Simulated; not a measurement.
Task: Ts I, configuration [Rn] 5f14 6d10 7s1 7p5 7d1 (a chosen configuration; the ground configuration is not known). Method: non-relativistic Kohn-Sham, exchange-only PBE, spin-polarised, spherical densities, point nucleus; open shells are filled with parallel spins first (spin-orbit coupling, left out, can overturn this in heavy ions); relativity is left out, which matters for an element this heavy; computed with a radial shooting solver on a logarithmic mesh with Libxc functionals. Some entries of the table are withheld. Estimate them.

orbital,occ.,eigenvalue (hartree),<r> (bohr)
1s up,1,-6081.782,0.01290
1s down,1,-6081.781,0.01290
2s up,1,-1108.527,0.05355
2s down,1,-1108.527,0.05355
2p up,3,-1080.795,0.04503
2p down,3,-1080.794,0.04503
3s up,1,-303.9280,0.1310
3s down,1,-303.9275,0.1310
3p up,3,-289.6334,0.1235
3p down,3,-289.6328,0.1235
3d up,5,-262.8966,0.1060
3d down,5,-262.8960,0.1060
4s up,1,-88.64387,0.2684
4s down,1,-88.64294,0.2684
4p up,3,-81.50425,0.2650
4p down,3,-81.50329,0.2650
4d up,5,-68.05938,0.2555
4d down,5,-68.05844,0.2555
4f up,7,-49.06678,0.2336
4f down,7,-49.06592,0.2336
5s up,1,-23.30222,0.5176
5s down,1,-23.30045,0.5176
5p up,3,-20.09207,0.5275
5p down,3,-20.09021,0.5274
5d up,5,-14.21169,0.5499
5d down,5,-14.20958,0.5499
5f up,7,-6.52795,0.6025
5f down,7,-6.52530,0.6024
6s up,1,-4.62922,1.040
6s down,1,-4.62390,1.040
6p up,3,-3.47046,1.108
6p down,3,-3.46432,1.106
6d up,5,(1),1.313
6d down,5,(2),1.305
7s up,1,-0.59182,(3)
7s down,0,-0.53295,(4)
7p up,3,(5),2.836
7p down,2,(6),2.880
7d up,1,-0.02384,6.385

Result: 
(1) 6d up eigenvalue (hartree): -1.55491
(2) 6d down eigenvalue (hartree): -1.54260
(3) 7s up <r> (bohr): 2.417
(4) 7s down <r> (bohr): 2.415
(5) 7p up eigenvalue (hartree): -0.32451
(6) 7p down eigenvalue (hartree): -0.26544

Cost: the run behind this took 0.3 s of wall time on one thread (processor not recorded).
